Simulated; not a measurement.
Reactions of `[GeH3][I]`.

Gas-phase electronic energies from the program, PBE0-D4/def2-TZVP geometries. CCSD(T)/CBS adds triple-zeta CCSD(T) − MP2 to the extrapolated MP2 energy (def2 sets, frozen cores). This one scheme is used for every species, atoms too. DFT in def2-TZVPP. Open shells (•) are unrestricted, without spin–orbit coupling. Spin–orbit coupling would lower the free atoms: strongly for I. Elements past krypton have def2 core potentials. Bonds to Ge, I, In are less sure, by a few kJ/mol each and by 10 to 20 or more in all where they break to atoms, as the def2 sets lack core-valence functions. Scalar relativity is left out up to krypton. One conformer a species, not always the lowest.

| reaction | PBE0-D4 (kcal/mol) | CCSD(T)/CBS(def2) (kcal/mol) |
| --- | --- | --- |
| `[GeH3][I]` + `[SiH3][SiH2]S` → `[SiH3][SiH2][S][GeH3]` + HI | 7.3 | 7.2 |
| `[GeH3][I]` + `NBS` → `NB[S][GeH3]` + HI | 9.2 | 9.0 |
| `[GeH3][I]` → `[GeH2][I]`• + H• | 83.1 | 88.7 |
| `[GeH3][I]` → `[GeH3]`• + I• | 75.2 | 78.4 |
| `[GeH3][I]` + `C[NH][InH2]` → `C[N]([GeH3])[InH2]` + HI | 19.6 | 16.6 |
| `[GeH3][I]` + `C#[C][AlH2]` → `C#[C][AlH][GeH3]` + HI | 11.4 | 12.3 |
| `[GeH3][I]` + `CC(N)F` → `N[CH](F)[GeH3]` + `CI` | 34.4 | 32.7 |
| `[GeH3][I]` + `NC=O` → `O=C[NH][GeH3]` + HI | 18.2 | 15.7 |
| `[GeH3][I]` → HI + `[GeH2]` | 62.3 | 60.3 |
| `[GeH3][I]` + `[SH][GeH3]` → `[GeH3][S][GeH3]` + HI | 7.9 | 7.5 |

Largest T1 diagnostic: 0.016, for `C[NH][InH2]`.

Wall-clock times of runs on species here (2 to 12 atoms): PBE0-D4/def2-TZVPP single point (20 runs), 0.3 to 5.5 s each on 2 to 4 threads, plus one NVIDIA H100 GPU for one of the runs; PBE0-D4/def2-TZVP vibrational analysis (18 runs), 3 s to 3.4 min each on 2 to 4 threads, plus one NVIDIA H100 GPU for one of the runs. They ran on various AMD EPYC, Arm Neoverse and Intel Xeon processors (where recorded). Some hosts and some GPUs were shared, and the program was a development build.
